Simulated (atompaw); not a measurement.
**Varying the PAW (atompaw) potential for Ru (Z = 44)**

Base potential:

atompaw 4.2.0.5 input, output lines left out:

```
Ru 44
GGA-PBESOL scalarrelativistic loggrid 1500 logderivrange -2 5 176
5 5 4 0 0 0
5 0 1
5 1 0
4 2 7
0 0 0
c
c
c
c
v
c
c
c
v
c
v
2
3.00 2.90 2.85 2.35
y
1.6
n
y
3.95
n
y
0.85
n
custom rrkj gramschmidtortho sinc
3 0.5 troulliermartins
3.00
3.00
3.00
3.00
1.45
3.00
```

All-electron outer shells of the reference configuration (PBEsol, scalar-relativistic, ld1.x):

| shell | level (eV) | outermost node (bohr) | outermost maximum (bohr) |
| --- | --- | --- | --- |
| 4s | -76.31 | 0.48 | 0.92 |
| 4p | -46.38 | 0.49 | 0.98 |
| 4d | -5.22 | 0.48 | 1.21 |
| 5s | -4.27 | 1.24 | 2.73 |
| 5p | -0.87 | 1.41 | 3.87 |

Cutoffs, loose and tight: the cutoffs (Ry, on a coarse ladder) from which the occupation-weighted sum of valence levels, in a spherical-Bessel basis at the reference potential, stays within 10 and 1 mRy of its value at 400 Ry. They see the waves, projectors and local potential, not the compensation charge or the core. A dash means not determined.

A true bound ghost makes a file unfit for plane-wave use even where its test errors are small: the radial tests pick states by their node count and pass the ghost by.

```tsv
change	outcome	cutoff, loose	cutoff, tight	bound ghosts
base	generated	50 Ry	80 Ry	none
wave 5s channel at 1.6 Ry: rc 3.00 bohr becomes 5s channel at 1.6 Ry: rc 1.60 bohr	failed: atompaw: The overlap operator has at least one negative eigenvalue!	–	–	–
wave 5s channel at 1.6 Ry: rc 3.00 bohr becomes 5s channel at 1.6 Ry: rc 1.74 bohr	failed: atompaw: The overlap operator has at least one negative eigenvalue!	–	–	–
wave 5s channel at 1.6 Ry: rc 3.00 bohr becomes 5s channel at 1.6 Ry: rc 1.84 bohr	generated	50 Ry	80 Ry	s
wave 5s channel at 1.6 Ry: rc 3.00 bohr becomes 5s channel at 1.6 Ry: rc 2.04 bohr	generated	50 Ry	80 Ry	s
wave 5s channel at 1.6 Ry: rc 3.00 bohr becomes 5s channel at 1.6 Ry: rc 2.16 bohr	generated	50 Ry	80 Ry	s
wave 5s channel at 1.6 Ry: rc 3.00 bohr becomes 5s channel at 1.6 Ry: rc 2.30 bohr	generated	50 Ry	80 Ry	s
wave 5s channel at 1.6 Ry: rc 3.00 bohr becomes 5s channel at 1.6 Ry: rc 2.50 bohr	generated	50 Ry	80 Ry	none
wave 5s channel at 1.6 Ry: rc 3.00 bohr becomes 5s channel at 1.6 Ry: rc 2.60 bohr	generated	50 Ry	80 Ry	none
wave 5s channel at 1.6 Ry: rc 3.00 bohr becomes 5s channel at 1.6 Ry: rc 2.82 bohr	generated	50 Ry	80 Ry	none
wave 5s channel at 1.6 Ry: rc 3.00 bohr becomes 5s channel at 1.6 Ry: rc 2.90 bohr	generated	50 Ry	80 Ry	none
```

Cost: 11 timed runs behind this (2 unconverged or failed) lasted 3.6 to 5.3 s of wall time each (median 3.8 s), on one thread (processor not recorded).
